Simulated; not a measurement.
Reactions of B2H6OSi, SMILES `B[SiH](B)O`.

Computed with an electronic-structure code on PBE0-D4/def2-TZVP structures; ΔE is electronic, products minus reactants. CCSD(T)/CBS adds triple-zeta CCSD(T) − MP2 to the extrapolated MP2 energy (def2 sets, frozen cores). This one scheme is used for every species. For Ge outer-core shells are correlated without core-valence functions, which leaves a few kJ/mol of doubt a bond. Scalar relativity is left out up to krypton. Each species was taken in one conformer, which may not be the lowest. Close contacts that the SMILES don't draw, and that count in the energies: N···B 1.97 Å in `B/C=N\BF`.

| reaction | HF/CBS(def2) (kJ/mol) | CCSD(T)/CBS(def2) (kJ/mol) |
| --- | --- | --- |
| `B[SiH](B)O` + `[SiH3]C1CO1` → `B[SiH](O)[SiH3]` + `BC1CO1` | -40 | -45 |
| `B[SiH](B)O` + `OC(F)[SiH3]` → `B[SiH2]C(O)F` + `B[SiH2]O` | -4 | 1 |
| `B[SiH](B)O` + `B1[SiH2]S1` → `B[SiH]1BS1` + `B[SiH2]O` | -12 | -16 |
| `B[SiH](B)O` + `[O]1[SiH2][GeH2]1` → `B[SiH2]B` + `O[SiH]1[O][GeH2]1` | -28 | -33 |
| `B[SiH](B)O` + `C=NBF` → `B/C=N\BF` + `B[SiH2]O` | 0 | -19 |
| `B[SiH](B)O` + `C[S][AlH][F]` → `[BH2][AlH][S]C` + `B[SiH](O)F` | 32 | 47 |
| `B[SiH](B)O` + `[CH3][Ge]([NH2])([F])[Cl]` → `B[SiH](B)F` + `[CH3][Ge]([NH2])([OH])[Cl]` | -16 | -19 |
| `B[SiH](B)O` + `COC=O` → `B[SiH](O)C=O` + `BOC` | -110 | -114 |
| `B[SiH](B)O` + `[SiH3]BO[SiH3]` → `BOB[SiH3]` + `B[SiH](O)[SiH3]` | -40 | -48 |
| `B[SiH](B)O` + NH₃ → `BN` + `B[SiH2]O` | -173 | -162 |

Largest T1 diagnostic: 0.020, for `B[SiH]1BS1`.

Wall times of runs on species here (4 to 11 atoms): PBE0-D4/def2-TZVP relaxation (27 runs), 2.4 s to 2.3 min each on 2 to 4 threads, plus one NVIDIA H100 GPU for one of the runs; PBE0-D4/def2-TZVP vibrational analysis (24 runs), 7.5 s to 7 min each on 2 to 4 threads. They ran on various AMD EPYC, Arm Neoverse and Intel Xeon processors (where recorded). Some hosts and some GPUs were shared, and the program was a development build.
